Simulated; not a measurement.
Consider the ligand exchange at a B–C bond: `BC=C1CC1` + `[SiH3]N[SiH3]` → `BN([SiH3])[SiH3]` + `C=C1CC1`.

Gas-phase electronic energies from the program, PBE0-D4/def2-TZVP geometries. CCSD(T)/CBS adds triple-zeta CCSD(T) − MP2 to the extrapolated MP2 energy (def2 sets, frozen cores). This one scheme is used for every species. Functionals use def2-TZVPP. B3LYP here is the variant with VWN-RPA as its local correlation; programs differ in this.

Task: Is it downhill or uphill in electronic energy at CCSD(T)/CBS, and by how much? (Estimate.)

Result: the program gave: Downhill: ΔE = -0.98 eV.

Task: What do these levels give: r2SCAN-D4, PBE0-D4, ωB97X-V, B2PLYP, PBE0, B3LYP, MP2/def2-TZVPP, SCS-MP2/def2-TZVPP, CCSD/def2-TZVPP, CCSD(T)/def2-TZVPP, HF/def2-QZVPP, MP2/def2-QZVPP? (Best estimate.)

Result: Computed: r2SCAN-D4 -0.92, PBE0-D4 -0.92, ωB97X-V -0.94, B2PLYP -0.94, PBE0 -0.90, B3LYP -0.90, MP2/def2-TZVPP -0.98, SCS-MP2/def2-TZVPP -0.98, CCSD/def2-TZVPP -0.98, CCSD(T)/def2-TZVPP -0.99, HF/def2-QZVPP -0.87, MP2/def2-QZVPP -0.97 eV.

Largest T1 diagnostic among the species: 0.013.

In def2-TZVPP, CCSD(T) changes the Hartree–Fock value by −0.12 eV (the triples alone add −0.01 eV) and MP2 changes it by −0.11 eV. The D4 term adds −0.04 eV with B3LYP and −0.02 eV with PBE0; it sums over pairs of atoms, weighted by their polarisabilities, and B3LYP, whose exchange is more repulsive, gets the larger term.

Wall-clock times of runs on species here (10 to 12 atoms): PBE0-D4/def2-TZVPP single point (4 runs), 1.4 to 4.5 s each; wB97X-V/def2-TZVPP single point (4 runs), 4.2 to 13 s each; PBE0-D4/def2-TZVP relaxation (4 runs), 10 to 64 s each; PBE0-D4/def2-TZVP vibrational analysis (3 runs), 63 s to 3.5 min each. They ran on 2 to 4 threads of various Arm Neoverse processors (where recorded). Some hosts were shared, so the times are rough. The program was a development build.
